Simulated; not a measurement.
All-electron atom: Rf II in [Rn] 5f14 6d1 7s2. Calculated with a radial shooting solver on a logarithmic mesh with Libxc functionals: Dirac Kohn-Sham, Slater X-alpha with alpha = 0.805, spin-unpolarised, spherical densities, finite nucleus; open shells fill j = l - 1/2 first; Fermi nuclear charge, rms radius 5.95 fm (estimated from 0.836 A^(1/3) + 0.57 fm).

Normalised radial functions P(r) = r R(r) (large component), r in bohr:

```
   r/bohr * 6p1/2, o 6d3/2, + 6d5/2 (the largest magnitude, 1.06, reaches the edge; | marks zero, & curves that meet)
0.0004846                             &
0.0005686                             &
 0.000662                             &
0.0007768                             &*
0.0009044                             &*
 0.001061                             &*
 0.001245                             &*
  0.00145                             &*
 0.001701                             &*
 0.001997                             &*
 0.002324                             &*
 0.002728                             &*
 0.003176                             & *
 0.003727                             & *
 0.004373                             & *
 0.005091                             &  *
 0.005974                             &  *
 0.007011                             &  *
 0.008162                             &   *
 0.009578                             &   *
  0.01115                             &    *
  0.01309                             &    *
  0.01536                             &    *
  0.01788                             +o   *
  0.02098                             |&   *
  0.02442                             |&   *
  0.02866                             |+o *
  0.03363                             | &*
  0.03915                             |*&
  0.04595                            *|  &
  0.05392                         *   |  +o
  0.06277                       *     |   &
  0.07366                      *      |   &
  0.08575                      *      |  +o
   0.1006                        *    |  &
   0.1181                           * |&
   0.1375                            o+  *
   0.1613                          o+ |      *
   0.1893                        o+   |         *
   0.2204                        &    |        *
   0.2587                        +o   |    *
   0.3011                          +& |
   0.3534                   *         |&
   0.4147               *             |   +o
   0.4827               *             |      +o
   0.5665                      *      |       &
   0.6595                             |  *  &
   0.7739                             | o+          *
   0.9082                         o + |                      *
    1.057                    o +      |                          *
    1.241               o +           |                         *
    1.456            o +              |                     *
    1.695           o+                |                *
    1.989           &                 |          *
    2.316            &                |     *
    2.718              +o             |  *
    3.189                 +o          |*
    3.713                    +o       *
    4.357                       +o    *
    5.113                         +o  *
    5.952                           & *
    6.985                            &*
    8.131                            +&
    9.542                             &
```

6p1/2: eigenvalue -59.394 eV, 4 radial nodes at r = 0.0417, 0.125, 0.288, 0.632 bohr, <r> = 1.25 bohr, 90 % of the charge inside 1.80 bohr. 6d3/2: eigenvalue -10.540 eV, 3 radial nodes at r = 0.128, 0.332, 0.813 bohr, <r> = 2.29 bohr, 90 % of the charge inside 3.53 bohr. 6d5/2 (empty): eigenvalue -9.340 eV, 3 radial nodes at r = 0.133, 0.345, 0.849 bohr, <r> = 2.45 bohr, 90 % of the charge inside 3.80 bohr.

Timing: the run behind this took 0.42 s of wall time on one thread (processor not recorded).
